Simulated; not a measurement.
Excited configurations of neutral protactinium: one electron is placed in a higher orbital outside [Rn] 5f2 7s2. The ground configuration is [Rn] 5f2 6d1 7s2. All-electron calculation, scalar-relativistic Kohn-Sham, PBE, spin-polarised, spherical densities, finite nucleus; open shells are filled with parallel spins first (spin-orbit coupling, left out, can overturn this in heavy ions); Fermi nuclear charge, rms radius 5.6995 fm. Program: a radial shooting solver on a logarithmic mesh with Libxc functionals. Excitation = E - E(ground); binding = E(ion) - E, where the ion is the core of charge +1; n* = 1/sqrt(2 binding) in atomic units, and the quantum defect is n - n*.

outer orbital  excitation (eV)  binding (eV)  quantum defect  <r> (bohr)
6f                       4.668         0.990           2.293       15.95
7p                       1.719         3.939           5.141       5.506
7d                       4.074         1.584           4.069       11.06
7f                       4.950         0.708           2.616       26.88

The Delta-SCF ionisation energy is 5.658 eV (NIST Atomic Spectra Database: 5.9 eV, semi-empirical). Self-interaction in the functional shifts the binding energies and quantum defects, so they are the method's values and not measured ones. Open shells are spherical and high-spin; term and fine-structure splittings are not resolved. Spin-orbit splitting is averaged out at the scalar-relativistic level.

Time and hardware: 6 timed runs behind this took 0.26 to 0.49 s of wall time each (median 0.31 s), on one thread (processor not recorded).
